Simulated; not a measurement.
Program: an electronic-structure code. Geometries: PBE0-D4/def2-TZVP. ΔE: electronic, gas phase. CBS: MP2 limit from def2 TZ/QZ plus the TZ coupled-cluster correction, frozen cores. This one scheme is used for every species. Functionals use def2-TZVPP. B3LYP here is the variant with VWN-RPA as its local correlation; programs differ in this. For Se outer-core shells are correlated without core-valence functions, which leaves a few kJ/mol of doubt a bond. Scalar relativity is left out up to krypton. Each species was taken in one conformer, which may not be the lowest.

Consider the ligand exchange at the Si–C bond: `N[SiH2]C(=O)[SeH]` + `N[SiH](O)F` → `N[SiH2]O[SiH](N)F` + `O=C[SeH]`.

```
             level  ΔE (kcal/mol)  difference from CCSD(T)/CBS
            PBE-D4          -25.3                          3.7
         r2SCAN-D4          -28.2                          0.8
           PBE0-D4          -27.6                          1.4
          B3LYP-D4          -29.5                         -0.5
           ωB97X-V          -29.8                         -0.8
           ωB97M-V          -29.6                         -0.6
            B2PLYP          -29.6                         -0.6
               PBE          -25.0                          4.0
            r2SCAN          -28.0                          1.0
              PBE0          -27.3                          1.7
             B3LYP          -29.1                         -0.1
     HF/def2-TZVPP          -34.6                         -5.6
    MP2/def2-TZVPP          -29.6                         -0.6
SCS-MP2/def2-TZVPP          -30.4                         -1.4
   CCSD/def2-TZVPP          -30.5                         -1.5
CCSD(T)/def2-TZVPP          -29.3                         -0.3
     HF/def2-QZVPP          -35.0                         -6.0
    MP2/def2-QZVPP          -29.5                         -0.5
SCS-MP2/def2-QZVPP          -30.3                         -1.3
      HF/CBS(def2)          -35.1                         -6.1
     MP2/CBS(def2)          -29.2                         -0.2
    CCSD/CBS(def2)          -30.1                         -1.1
       CCSD(T)/CBS          -29.0                            0
```

Largest T1 diagnostic among the species: 0.015.

In def2-TZVPP, CCSD(T) changes the Hartree–Fock value by +5.3 kcal/mol (the triples alone add +1.1 kcal/mol) and MP2 changes it by +5.0 kcal/mol. From PBE to PBE0 (25 % exact exchange), in def2-TZVPP and without D4, ΔE moves by −2.3 kcal/mol.

CCSD(T)/CBS has its own doubt, a few kJ/mol and more with outer-core shells, so smaller differences from it don't rank the levels.

Wall times of runs on species here (5 to 13 atoms): PBE0-D4/def2-TZVPP single point (4 runs), 2.2 to 2.9 s each on 2 to 4 threads, plus one NVIDIA H100 GPU for one of the runs; B3LYP-D4/def2-TZVPP single point (4 runs), 3.1 to 4.1 s each on 2 to 4 threads, plus one NVIDIA H100 GPU for one of the runs; wB97X-V/def2-TZVPP single point (4 runs), 5.5 to 8.5 s each on 2 to 4 threads, plus one NVIDIA H100 GPU for one of the runs; CCSD(T)/def2-QZVPP single point, 13 s on one NVIDIA H100 GPU, with 2 threads; CCSD(T)/def2-TZVPP single point (4 runs), 3.2 s to 2.4 min each on 2 to 4 threads, plus one NVIDIA H100 GPU for 2 of the runs; PBE0-D4/def2-TZVP vibrational analysis (2 runs), 69 to 80 s each on 2 threads. They ran on various AMD EPYC, Arm Neoverse and Intel Xeon processors. The hosts and some GPUs were shared, and the program was a development build.
